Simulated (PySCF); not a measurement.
Working out the ionisation energy of Kr

Kr [Kr] (1S) → Kr⁺ [Ar] 3d10 4s2 4p5 (2P). Computed with PySCF 2.14 in ANO-RCC-VTZP (6s5p3d1f, 43 functions), with scalar relativity by spin-free X2C-1e. Frozen: [Ne]. Energies in hartree (1 hartree = 27.21139 eV):

```json
{"part": "UHF", "Kr (lower)": "-2788.178567", "Kr⁺ (upper)": "-2787.699133"}
{"part": "CCSD correlation", "Kr (lower)": "-0.281888", "Kr⁺ (upper)": "-0.250373"}
{"part": "(T)", "Kr (lower)": "-0.008512", "Kr⁺ (upper)": "-0.006897"}
```

**Question.** What does Hartree-Fock give?

**Answer.** (-2787.699133) − (-2788.178567) = 0.479434 hartree = 13.046 eV.

**Question.** What do CCSD and CCSD(T) give?

**Answer.** The CCSD correlation energies differ by 0.031515 hartree = 0.858 eV and the triples by 0.001615 hartree = 0.044 eV, so CCSD gives 13.904 eV and CCSD(T) 13.948 eV.

Measured between the centres of the two terms (NIST): 14.222 eV, so CCSD(T) (valence and next inner shell) is off by -0.274 eV.

What remains against the reference includes basis incompleteness, the frozen core and higher excitations.
